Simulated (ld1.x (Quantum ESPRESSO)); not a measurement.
# Logarithmic derivatives: boron, RRKJ

| Property | Result |
| --- | --- |
| Element | boron (B) |
| Generator | ld1.x (Quantum ESPRESSO) 7.5 |
| Type | norm-conserving RRKJ (Kleinman–Bylander form) |
| Functional | PBE |
| Relativity | scalar-relativistic |
| Frozen core | [He] |
| Valence charge | 3 |
| Reference configuration | 2s2 2p1 |
| Partial waves | 2p (bound): rc 3.65 bohr; 2s (bound): rc 1.70 bohr |
| Local potential | the s channel |
| Core correction | a·sin(br)/r model core, default radius (core density twice the valence density) |
| rho0 | 0.01 |

The phase is arctan(r·u′/u) with u = r·R(r), unwrapped; energies in Ry, scanned from -3 to 5 Ry. A pole is an energy at which the radial function vanishes at the test radius. The pseudo phase is shifted by a multiple of π to meet the all-electron one at the reference energy, and phase errors are pseudo minus all-electron; the curves can meet again beyond the range given. Levels narrower than the energy grid can be missing from the lists of poles.

For each channel, where are the poles, and over which energies does the pseudopotential scatter like the atom?

| channel | radius (bohr) | reference energy (Ry) | poles, all-electron | poles, pseudo | unbroken range about the reference energy with phases within 0.05 rad | phase error 1 Ry above the reference energy (rad) |
| --- | --- | --- | --- | --- | --- | --- |
| s | 3.94 | -0.69 | -0.62, 1.75 | -0.62, 1.71 | below 2.8 | -0.010 |
| p | 3.94 | -0.27 | -0.14, 1.86 | -0.14, 2.32 | below 0.4 | +0.478 |

Phases in the p channel:

```
E (Ry)  all-electron  pseudo
 -3.00         1.422   1.422
 -2.52         1.407   1.407
 -2.04         1.388   1.388
 -1.56         1.359   1.359
 -1.08         1.306   1.307
 -0.60         1.146   1.148
 -0.12        -1.603  -1.599
  0.36        -2.031  -1.983
  0.84        -3.759  -3.214
  1.32        -4.540  -4.414
  1.80        -4.698  -4.619
  2.28        -4.796  -4.707
  2.76        -4.931  -4.770
  3.24        -5.569  -4.839
  3.72        -7.488  -4.961
  4.20        -7.723  -5.466
  4.68        -7.802  -7.344
```

Run time: the calculation behind this took 0.89 s of wall time on one thread (processor not recorded).
